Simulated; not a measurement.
The table gives one normalised radial function P(r) = r R(r) of Ac in [Rn] 7s2 7p1 (r in bohr). All-electron calculation, scalar-relativistic Kohn-Sham, r2SCAN, spin-polarised, spherical densities, finite nucleus; open shells are filled with parallel spins first (spin-orbit coupling, left out, can overturn this in heavy ions); meta-GGA in the generalised Kohn-Sham scheme; Fermi nuclear charge, rms radius 5.6697 fm. Program: a radial shooting solver on a logarithmic mesh with Libxc functionals.

r            P
0.0007831   0.0012
0.0009264   0.0016
0.001087    0.0021
0.001286    0.0027
0.001521    0.0035
0.001785    0.0046
0.002112    0.0060
0.002478    0.0077
0.002932    0.0100
0.00344     0.0129
0.00407     0.0167
0.004814    0.0216
0.005649    0.0274
0.006683    0.0351
0.007842    0.0440
0.009277    0.0553
0.01097     0.0687
0.01288     0.0833
0.01523     0.1001
0.01788     0.1166
0.02115     0.1330
0.02502     0.1459
0.02936     0.1519
0.03473     0.1476
0.04075     0.1294
0.04821     0.0922
0.05657     0.0387
0.06692    -0.0329
0.07917    -0.1105
0.0929     -0.1742
0.1099     -0.2092
0.129      -0.1934
0.1526     -0.1149
0.1805      0.0166
0.2118      0.1586
0.2505      0.2718
0.294       0.2941
0.3478      0.1986
0.4081      0.0098
0.4828     -0.2263
0.5711     -0.4068
0.6702     -0.4465
0.7928     -0.3127
0.9303     -0.0445
1.101       0.3029
1.302       0.6157
1.528       0.8030
1.807       0.8476
2.121       0.7600
2.509       0.5841
2.968       0.3878
3.483       0.2286
4.12        0.1170
4.835       0.0543
5.719       0.0203
6.711       0.0067
7.939       0.0017
9.391       0.0003
11.02       0.0000
13.04       0.0000
15.3        0.0000
18.1        0.0000

Which n and l does it have? It may be an empty orbital.

Answer. n = 6, l = 1: the number of nodes gives n - l - 1 = 4, the rise at small r (about r^(l+1), flatter next to the nucleus through relativity) gives l, and the extent must fit the shell. The curve is that of 6p up; the table hardly tells the two spins apart. 6p up: eigenvalue -23.010 eV, 4 radial nodes at r = 0.0622, 0.177, 0.411, 0.951 bohr, <r> = 1.95 bohr, 90 % of the charge inside 2.81 bohr.

The run behind this took 0.26 s (wall time) on one thread (processor not recorded).
